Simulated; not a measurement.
Task: These are the eigenvalues of the occupied orbitals of an atom or ion with whole-number occupations (hartree). Method: scalar-relativistic Kohn-Sham, exchange-only LDA, spin-polarised, spherical densities, point nucleus; computed with a radial shooting solver on a logarithmic mesh with Libxc functionals.

orbital  eigenvalue
1s up     -3741.072
1s down   -3741.062
2s up     -698.0738
2s down   -698.0677
2p up     -592.6561
2p down   -592.6480
3s up     -184.4290
3s down   -184.4223
3p up     -154.7272
3p down   -154.7198
3d up     -126.8060
3d down   -126.7990
4s up     -56.64425
4s down   -56.63254
4p up     -46.87957
4p down   -46.86649
4d up     -36.33800
4d down   -36.32292
4f up     -24.88883
4f down   -24.87189
5s up     -23.07157
5s down   -23.00681
5p up     -19.82685
5p down   -19.75826

Which element is it, and in what charge state? The configuration may be excited. Open shells, if any, are filled with parallel spins first.

Result: Z = 87, francium, charge +20: Fr20+ in [Kr] 4d10 4f14 5s2 5p5. The list shows which subshells hold electrons but not how many an open one holds; the 1s level, -3741.1 hartree, gives Z - s = 86.5 by -(Z - s)^2/2, which with screening and relativity narrows Z to a few neighbours, and the depths of the outer levels then fix element, charge and occupations together.

Time and hardware: the calculation behind this took 0.3 s on one thread (processor not recorded).
